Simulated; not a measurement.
Fm LVIII, configuration [Kr] 4d7. Method: Dirac Kohn-Sham, relativistic LDA (MacDonald-Vosko exchange, VWN5 correlation), spin-unpolarised, spherical densities, finite nucleus; open shells fill j = l - 1/2 first; Fermi nuclear charge, rms radius 5.89 fm; computed with a radial shooting solver on a logarithmic mesh with Libxc functionals.

Unscreened Slater integrals over Kohn-Sham orbitals (hartree). Large and small components are both included. Empty in this configuration: 5s1/2.

| integral | value |
|---|---|
| F0(4d5/2,4d5/2) | 3.1933 |
| F2(4d5/2,4d5/2) | 1.6152 |
| F4(4d5/2,4d5/2) | 1.1006 |
| F0(4d5/2,4d3/2) | 3.2380 |
| F2(4d5/2,4d3/2) | 1.6315 |
| G2(4d5/2,4d3/2) | 1.6131 |
| G4(4d5/2,4d3/2) | 1.1000 |
| F0(4d5/2,4p3/2) | 3.1558 |
| F2(4d5/2,4p3/2) | 1.5970 |
| G1(4d5/2,4p3/2) | 1.9509 |
| G3(4d5/2,4p3/2) | 1.2582 |
| F0(4d5/2,4p1/2) | 3.3259 |
| G3(4d5/2,4p1/2) | 1.3201 |
| F0(4d5/2,5s1/2) | 2.3224 |
| G2(4d5/2,5s1/2) | 0.28359 |
| F0(4d3/2,4d3/2) | 3.2857 |
| F2(4d3/2,4d3/2) | 1.6532 |
| F0(4d3/2,4p3/2) | 3.1981 |
| F2(4d3/2,4p3/2) | 1.6072 |
| G1(4d3/2,4p3/2) | 1.9197 |
| G3(4d3/2,4p3/2) | 1.2441 |
| F0(4d3/2,4p1/2) | 3.3787 |
| G1(4d3/2,4p1/2) | 2.1502 |
| F0(4d3/2,5s1/2) | 2.3385 |
| G2(4d3/2,5s1/2) | 0.27076 |
| F0(4p3/2,4p3/2) | 3.1311 |
| F2(4p3/2,4p3/2) | 1.6106 |
| F0(4p3/2,4p1/2) | 3.2909 |
| G2(4p3/2,4p1/2) | 1.5543 |
| F0(4p3/2,5s1/2) | 2.3120 |
| G1(4p3/2,5s1/2) | 0.26132 |
| F0(4p1/2,4p1/2) | 3.4949 |
| F0(4p1/2,5s1/2) | 2.3730 |
| G1(4p1/2,5s1/2) | 0.24517 |
| F0(5s1/2,5s1/2) | 1.9764 |

The calculation behind this took 0.09 s of wall time on one thread (processor not recorded).
